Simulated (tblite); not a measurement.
C31H46 (flake graphane) at step 0 of a GFN2-xTB optimisation (tblite, gas phase), coordinates in Å:

```
  1 C     1.3316    1.1424   -0.2682
  2 C     0.0620    1.8751    0.2265
  3 C    -1.1910    1.1419   -0.2656
  4 C    -1.1969   -0.3079    0.2272
  5 C     0.0642   -1.0418   -0.2632
  6 C     1.3234   -0.3128    0.2308
  7 C     3.8496   -3.2238   -0.2699
  8 C     2.5915   -2.4945    0.2349
  9 C     1.3294   -3.2276   -0.2670
 10 C     1.3239   -4.6828    0.2350
 11 C     2.5860   -5.4115   -0.2687
 12 C     3.8470   -4.6840    0.2334
 13 C    -2.4610   -1.0399   -0.2616
 14 C    -2.4554   -2.4978    0.2307
 15 C    -1.1984   -3.2204   -0.2664
 16 C     0.0633   -2.4966    0.2397
 17 C    -2.4572    1.8744    0.2343
 18 C    -3.7202    1.1408   -0.2676
 19 C    -3.7197   -0.3105    0.2359
 20 C     3.8523    1.1451   -0.2639
 21 C     2.5858    1.8763    0.2349
 22 C     2.5872   -1.0391   -0.2668
 23 C     3.8529   -0.3077    0.2400
 24 C     2.5839    3.3248   -0.2681
 25 C     1.3272    4.0600    0.2343
 26 C     0.0591    3.3282   -0.2641
 27 C    -2.4569    3.3314   -0.2673
 28 C    -3.7197    4.0580    0.2346
 29 C    -4.9799    3.3295   -0.2686
 30 C    -4.9794    1.8729    0.2368
 31 C    -1.1926    4.0580    0.2323
 32 H     1.3248    1.1455   -1.3564
 33 H     0.0642    1.8726    1.3215
 34 H    -1.1941    1.1429   -1.3529
 35 H    -1.1950   -0.3105    1.3201
 36 H     0.0657   -1.0384   -1.3595
 37 H     1.3259   -0.3122    1.3193
 38 H     3.8504   -3.2230   -1.3592
 39 H     4.7413   -2.7151    0.0943
 40 H     2.5833   -2.4938    1.3246
 41 H     1.3266   -3.2278   -1.3528
 42 H     1.3326   -4.6876    1.3271
 43 H     0.4409   -5.1953   -0.1313
 44 H     2.5907   -5.4108   -1.3584
 45 H     2.5844   -6.4371    0.0968
 46 H     3.8476   -4.6804    1.3200
 47 H     4.7426   -5.1962   -0.1283
 48 H    -2.4579   -1.0380   -1.3543
 49 H    -2.4560   -2.4968    1.3236
 50 H    -3.3464   -3.0107   -0.1257
 51 H    -1.1971   -3.2328   -1.3535
 52 H    -1.1896   -4.2526    0.0941
 53 H     0.0648   -2.4976    1.3235
 54 H    -2.4610    1.8709    1.3204
 55 H    -3.7184    1.1433   -1.3551
 56 H    -3.7196   -0.3093    1.3240
 57 H    -4.6031   -0.8323   -0.1296
 58 H     3.8522    1.1518   -1.3573
 59 H     4.7403    1.6578    0.0984
 60 H     2.5872    1.8745    1.3224
 61 H     2.5843   -1.0397   -1.3551
 62 H     3.8534   -0.3126    1.3215
 63 H     4.7419   -0.8259   -0.1269
 64 H     2.5879    3.3326   -1.3555
 65 H     3.4845    3.8466    0.0964
 66 H     1.3218    4.0592    1.3247
 67 H     1.3291    5.0890   -0.1289
 68 H     0.0677    3.3274   -1.3507
 69 H    -2.4616    3.3238   -1.3616
 70 H    -3.7218    4.0540    1.3293
 71 H    -3.7201    5.0819   -0.1244
 72 H    -4.9823    3.3254   -1.3540
 73 H    -5.8693    3.8420    0.0986
 74 H    -4.9801    1.8774    1.3249
 75 H    -5.8665    1.3586   -0.1314
 76 H    -1.1889    4.0558    1.3228
 77 H    -1.1983    5.0853   -0.1270
```

Q: What are the forces on the atoms (eV/Å)?

A: 
```
  1 C    -0.23    0.16    0.69
  2 C     0.24   -0.12   -0.30
  3 C    -0.28    0.19    0.58
  4 C    -0.01   -0.23   -0.33
  5 C    -0.03    0.02    0.37
  6 C     0.15    0.03   -0.60
  7 C    -0.41   -0.62    0.47
  8 C    -0.03   -0.09   -0.71
  9 C    -0.16    0.03    0.87
 10 C     0.90    0.14   -0.32
 11 C     0.04    0.51    0.38
 12 C    -0.32    0.29   -0.51
 13 C    -0.04   -0.07    0.39
 14 C     0.42    0.27   -0.15
 15 C    -0.07    0.33    0.45
 16 C     0.07   -0.12   -0.98
 17 C    -0.02   -0.09   -0.81
 18 C    -0.11    0.11    0.75
 19 C     0.55    0.22   -0.44
 20 C    -0.53   -0.28    0.30
 21 C     0.31   -0.10   -0.71
 22 C     0.20    0.03    0.75
 23 C    -0.49    0.33   -0.76
 24 C    -0.21    0.21    0.56
 25 C     0.01   -0.61   -0.39
 26 C     0.34    0.33    0.54
 27 C    -0.06    0.12    0.57
 28 C    -0.11   -0.69   -0.24
 29 C     0.37   -0.26    0.54
 30 C     0.43    0.41   -0.51
 31 C    -0.20   -0.62   -0.33
 32 H     0.05   -0.01   -0.18
 33 H     0.00    0.00    0.00
 34 H    -0.01    0.01   -0.23
 35 H    -0.01    0.01    0.07
 36 H     0.00   -0.05    0.05
 37 H     0.00    0.01    0.18
 38 H     0.07    0.05   -0.04
 39 H     0.01   -0.21   -0.04
 40 H     0.05   -0.01    0.12
 41 H     0.00    0.01   -0.23
 42 H    -0.13   -0.03   -0.04
 43 H     0.06   -0.17    0.03
 44 H    -0.03   -0.11   -0.02
 45 H     0.01   -0.09   -0.07
 46 H     0.08   -0.06    0.12
 47 H    -0.06    0.01    0.09
 48 H    -0.03   -0.01   -0.06
 49 H    -0.09   -0.06   -0.04
 50 H    -0.08   -0.04    0.02
 51 H     0.03   -0.03   -0.13
 52 H    -0.24    0.20   -0.03
 53 H    -0.01   -0.01    0.29
 54 H     0.01    0.02    0.22
 55 H    -0.02   -0.01   -0.19
 56 H    -0.11   -0.06    0.08
 57 H    -0.09    0.00    0.07
 58 H     0.09    0.02    0.09
 59 H     0.09    0.08   -0.03
 60 H    -0.01    0.01    0.19
 61 H     0.04    0.01   -0.16
 62 H     0.07   -0.04    0.28
 63 H    -0.06    0.26    0.07
 64 H     0.08    0.02   -0.09
 65 H    -0.25   -0.16   -0.17
 66 H     0.03    0.11    0.01
 67 H    -0.02   -0.02    0.07
 68 H    -0.03    0.02   -0.25
 69 H     0.02    0.04    0.02
 70 H     0.01    0.11   -0.12
 71 H     0.01    0.18    0.02
 72 H    -0.09    0.07   -0.15
 73 H    -0.04    0.03   -0.09
 74 H    -0.09   -0.08    0.06
 75 H    -0.06   -0.03    0.09
 76 H    -0.04    0.12    0.02
 77 H     0.03    0.08    0.04
```

Time and hardware: the GFN2-xTB geometry optimisation behind this (77 atoms in its input) took 2.1 s on 4 threads of Intel Xeon Platinum 8259CL, with a peak memory of 0.14 GiB. The host was shared, so the time is rough.
